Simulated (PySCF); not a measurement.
Compound: (H2In-mu-OEt)2, C4H14In2O2.
Bonds: In1–O4, In1–O10, O4–C5, O4–In7, C5–C6, In7–O10, O10–C11, C11–C12. Hydrogens: H2, H3 on In1; H13, H14 on C5; H15, H16, H17 on C6; H8, H9 on In7; H18, H19 on C11; H20, H21, H22 on C12.

Computed, not measured: PBE0-D3(BJ)/def2-SVP geometry optimisation, gas phase, def2 core potentials past Kr in PySCF.

Question: List the bond lengths, angles and torsions at this level.

Answer: 
| bond | length (Å) |
| --- | --- |
| In1–H2, In7–H8 | 1.717 |
| In1–H3, In7–H9 | 1.726 |
| In1–O4 and 3 like bonds | 2.172 |
| O4–C5, O10–C11 | 1.406 |
| C5–C6, C11–C12 | 1.514 |
| C5–H13 and 3 like bonds | 1.108 |
| C6–H15 and 5 like bonds | 1.102 |

Bonds in one row agree within 0.01 Å and their mean is given. A selection of angles:
| angle | degrees |
| --- | --- |
| O4–In1–O10 | 77.9 |
| In1–O4–C5 | 123.2 |
| In1–O4–In7 | 102.2 |
| O4–C5–C6 | 111.3 |
| In1–O10–C11 | 121.9 |

Dihedral angles: O10–In1–O4–C5 -143° (anticlinal); O4–In1–O10–In7 -1° (synperiplanar); In1–O4–C5–C6 -167° (antiperiplanar); In1–O4–In7–O10 -1° (synperiplanar); O4–In7–O10–In1 1° (synperiplanar); In1–O10–C11–C12 56° (synclinal).

All 4 In–O bonds measure 2.171 to 2.174 Å. In1 (indium bonded to 2 O and 2 H) has angles from 77.9° to 133.9°. O4 (oxygen bonded to C and 2 In) has angles 123.2°, 123.1° and 102.2°, sum 348.5°, 0.35 Å off the plane of its three neighbours.

Not checked by PBE0-D3(BJ)/def2-SVP frequencies. The numbers are those of one conformer.

Time and hardware: the PBE0-D3(BJ)/def2-SVP geometry optimisation behind this (22 atoms in its input) took 34 min of wall time on one thread of AMD EPYC, with a peak memory of 1 GiB. The host was shared, so the time is rough.
